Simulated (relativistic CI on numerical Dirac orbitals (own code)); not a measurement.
**Cm6+ (5f4) in a crystal field**

Calculated by Dirac-Coulomb-Breit CI, KLI orbitals optimised for each configuration, model QED (radiative potential, 1s self-energy scaled to tabulated hydrogen-like ionisation energies), valence Slater integrals scaled by 0.85, one configuration in a parametric crystal field (own radial code).

Field parameters in Wybourne normalisation; cubic f-shell fields have B⁴₄ = √(5/14) B⁴₀ and B⁶₄ = −√(7/2) B⁶₀. The field is a parameter set, without covalency.

S and J are read from ⟨S²⟩ = S(S + 1) and ⟨J²⟩ = J(J + 1) of each level; they are not fictitious spins.

D3h, B20 = -930, B40 = 1130, B60 = -3770, B66 = 1560 cm⁻¹, the lowest 16 levels:

```tsv
E (cm⁻¹)	Degeneracy	S	J
0.0	2	1.81	4.01
260	1	1.80	4.02
328	2	1.80	4.01
454	2	1.81	4.01
678	1	1.79	4.01
834	1	1.80	4.01
7226	2	1.91	5.00
7356	2	1.91	5.00
7434	1	1.91	5.01
7491	1	1.91	4.99
7505	2	1.91	5.00
7556	1	1.91	5.00
7562	2	1.91	5.00
12895	2	1.86	6.00
13013	1	1.86	6.00
13035	1	1.86	5.99
```

Oh, B40 = 9150, B60 = 4120 cm⁻¹, the lowest 16 levels:

```csv
E (cm⁻¹),Degeneracy,Irrep,S,J
0.0,3,T2,1.79,4.03
831,1,A1,1.83,4.07
1327,3,T1,1.81,4.10
2155,2,E,1.78,4.05
7447,2,E,1.86,4.78
8082,3,T2,1.91,5.03
8147,3,T1,1.89,4.98
8816,3,T1,1.91,5.03
12906,2,E,1.67,4.58
13424,3,T1,1.86,5.72
13488,3,T2,1.84,5.79
13852,1,A2,1.85,5.97
13856,3,T2,1.78,5.48
13964,1,A1,1.85,5.99
14836,2,E,1.66,5.11
15405,3,T2,1.54,4.03
```

Oh, B40 = 6160, B60 = 1960 cm⁻¹, the lowest 10 levels:

| E (cm⁻¹) | Degeneracy | Irrep | S | J |
| --- | --- | --- | --- | --- |
| 0.0 | 3 | T2 | 1.80 | 4.00 |
| 811 | 1 | A1 | 1.82 | 4.02 |
| 1019 | 3 | T1 | 1.81 | 4.03 |
| 1264 | 2 | E | 1.79 | 4.01 |
| 7473 | 2 | E | 1.89 | 4.92 |
| 7607 | 3 | T1 | 1.90 | 4.99 |
| 7757 | 3 | T2 | 1.91 | 5.01 |
| 8133 | 3 | T1 | 1.91 | 5.01 |
| 12912 | 2 | E | 1.67 | 4.44 |
| 13215 | 3 | T1 | 1.86 | 5.91 |

D3d, B20 = -2140, B40 = 8120, B43 = -6710, B60 = 190, B63 = -4310, B66 = -3760 cm⁻¹, the lowest 16 levels:

```
E (cm⁻¹)  Degeneracy  Irrep     S     J
     0.0           1     A2  1.80  4.02
     358           2      E  1.81  4.03
     555           1     A1  1.76  4.05
     794           2      E  1.80  4.05
    2191           1     A1  1.82  4.01
    2570           2      E  1.81  4.02
    7223           1     A2  1.91  5.00
    7620           2      E  1.90  5.02
    8141           2      E  1.90  4.98
    8211           1     A1  1.90  5.01
    8453           2      E  1.90  4.95
    8868           2      E  1.90  4.96
    9074           1     A2  1.91  5.01
   12303           1     A1  1.65  4.29
   12951           2      E  1.78  5.37
   13306           2      E  1.82  5.71
```

D3d, B20 = -5720, B40 = 1170, B43 = 5970, B60 = 3330, B63 = 1890, B66 = -420 cm⁻¹, the lowest 10 levels:

```csv
E (cm⁻¹),Degeneracy,Irrep,S,J
0.0,2,E,1.79,4.01
161,1,A1,1.79,4.01
363,1,A2,1.81,4.02
1289,2,E,1.80,4.01
1593,1,A1,1.82,4.00
1781,2,E,1.81,4.00
7388,2,E,1.90,4.99
7581,2,E,1.90,4.99
7615,1,A2,1.90,4.98
7909,1,A1,1.91,4.99
```

The next free-ion level lies 7031 cm⁻¹ above the lowest; the field splits the ground level into components whose J stays near 4 as long as their spread is small against that gap.

Levels of this model without a field, named by their leading LS term: 5I_4 0, 5I_5 7031, 5I_6 12672, 5F_2 13476, 5I_7 16791, 5F_1 17009, 3G_4 17579, 5I_8 19945 cm⁻¹.
